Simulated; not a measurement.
Isolated molecules relaxed with PBE0-D4/def2-TZVP; ΔE leaves out vibrations. CCSD(T)/CBS adds triple-zeta CCSD(T) − MP2 to the extrapolated MP2 energy (def2 sets, frozen cores). This one scheme is used for every species. DFT in def2-TZVPP. Elements past krypton have def2 core potentials. For Ge, Te outer-core shells are correlated without core-valence functions, which leaves a few kJ/mol of doubt a bond. Scalar relativity is left out up to krypton. Each species was taken in one conformer, which may not be the lowest.

`F[SiH2][TeH]` + `[SiH3]S[CH2][GeH3]` → `[GeH3][CH2][TeH]` + `F[SiH2]S[SiH3]`  (redistribution)

```tsv
level	ΔE (eV)
PBE0-D4	-0.26
PBE	-0.23
PBE0	-0.25
SCS-MP2/def2-TZVPP	-0.37
```

Q: What does CCSD(T)/CBS give? (An estimate is asked.)

A: The calculation gave: -0.34 eV. The listed levels differ from it by 0.08, 0.11, 0.09, -0.03 eV.

Largest T1 diagnostic among the species: 0.012.

In def2-TZVPP, CCSD(T) changes the Hartree–Fock value by −0.06 eV (the triples alone add −0.01 eV) and MP2 changes it by −0.07 eV.

CCSD(T)/CBS has its own doubt, a few kJ/mol and more with outer-core shells, so smaller differences from it don't rank the levels.

Wall times of runs on species here (6 to 12 atoms): PBE0-D4/def2-TZVPP single point (4 runs), 1.9 to 7.5 s each; PBE0-D4/def2-TZVP vibrational analysis (3 runs), 55 s to 8.5 min each. They ran on 2 to 4 threads of Arm Neoverse V1 or Arm Neoverse V2 (where recorded). Some hosts were shared, and the program was a development build.
